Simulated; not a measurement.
Species: Au. Configuration: [Xe] 4f14 5d10 6s1. All-electron calculation, Dirac Kohn-Sham, B86b exchange with PBE correlation, spin-unpolarised, spherical densities, finite nucleus; Fermi nuclear charge, rms radius 5.4371 fm. Program: a radial shooting solver on a logarithmic mesh with Libxc functionals.

Spin-orbit splittings of the eigenvalues, e(l+1/2) - e(l-1/2), with zeta = 2 splitting/(2l+1) and mean radii in bohr:

shell,occ.,splitting (eV),zeta (eV),<r> j=l-1/2,<r> j=l+1/2
2p,6,1836,1224,0.05798,0.06653
3p,6,405.1,270.1,0.1736,0.1892
3d,10,87.07,34.83,0.1648,0.1696
4p,6,97.12,64.75,0.4094,0.4434
4d,10,18.09,7.236,0.4519,0.4631
4f,14,3.811,1.089,0.4952,0.5022
5p,6,16.46,10.98,1.004,1.104
5d,10,1.525,0.6099,1.571,1.657

Run time: the run behind this took 0.17 s of wall time on one thread (processor not recorded).
